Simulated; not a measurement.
Results at the PBE0-D4/def2-TZVP geometry: LUMO energy (PBE/def2-TZVPP) -0.54 eV; HOMO energy (ωB97M-V/def2-TZVPP) -10.06 eV; HOMO energy (PBE0/def2-TZVPP) -7.80 eV.

Each molecule was computed in one conformer, which needn't be the lowest.

(1) Which molecule gave them?
A. `C[B-](C)([NH3+])O`
B. `C[O+](C)[InH3-]`
C. `C[BH-](C)[PH3+]`
D. `C[B-](Cl)(Cl)[NH2+][SiH3]`

## Answers

(1) C. The others give `C[B-](C)([NH3+])O`: -0.65, -9.53, -7.16; `C[B-](Cl)(Cl)[NH2+][SiH3]`: -1.44, -10.14, -7.88; `C[O+](C)[InH3-]`: -1.17, -9.64, -7.42.

Wall-clock times of runs on species here: PBE0-D4/def2-TZVP vibrational analysis (4 runs), 2.4 to 8 min each. They ran on 4 to 8 threads of various AMD EPYC, Arm Neoverse and Intel Xeon processors. Shared hosts; development build.
